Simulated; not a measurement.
Ideal-gas functions of `O[Si](O)(O)S` at 500 K and 1 bar, from a frequency run at PBE0-D4/def2-TZVP.

Molar mass 112.18 g/mol, point group C1 (symmetry number 1), electronic degeneracy 1, moments of inertia 126.925, 209.606, 220.449 u Å². Harmonic wavenumbers (cm⁻¹, unscaled): 130, 186, 216, 261, 267, 305, 329, 338, 364, 531, 729, 808, 830, 839, 877, 977, 1000, 2718, 3906, 3922, 3926.

Use S(trans) = R[1.5 ln M + 2.5 ln T − 1.1517]; rotational temperatures θ = 24.2544 K / I; S(rot) = R[ln(√π/σ · √(T³/θAθBθC)) + 1.5]; for each mode x = 1.438777 ν̃/T, S = R[x/(eˣ − 1) − ln(1 − e⁻ˣ)] and H = RT x/(eˣ − 1); 1 cm⁻¹ = 0.0119627 kJ/mol; R = 8.31446 J/(mol·K).

Q: By hand: the entropy, in J/(mol·K).

A: Translation 178.5. Rotation: θ = 0.1911, 0.1157, 0.11 K, giving 119.8. Vibration, mode by mode: 16.54, 13.61, 12.40, 10.89, 10.71, 9.66, 9.07, 8.87, 8.30, 5.55, 3.53, 2.95, 2.81, 2.75, 2.52, 2.01, 1.91, 0.03, 0.00, 0.00, 0.00, in all 124.1. Electronic 0.0. Sum 422.4 J/(mol·K).

Q: By hand: H − E and G − E in kJ/mol, counted from the electronic energy.

A: Zero-point energy ½ × 23459 × 0.0119627 = 140.3; thermal vibration 33.4; translation, rotation and pV give 4 RT = 16.6. H − E = 190.3 kJ/mol, and G − E = 190.3 − 500 × 422.4/1000 = -20.9 kJ/mol.

Vibration gives 29 % of the entropy, 16.5 J/(mol·K) of it from the mode under 150 cm⁻¹: soft modes count most, and the harmonic formula is weakest for them. The sum counts one conformer and one mirror image; others add a mixing term.

Wall times of runs on this molecule (9 atoms): PBE0-D4/def2-TZVP relaxation, 58 s; PBE0-D4/def2-TZVP vibrational analysis, 3.1 min. They ran on 4 threads (processor not recorded). The program was a development build.
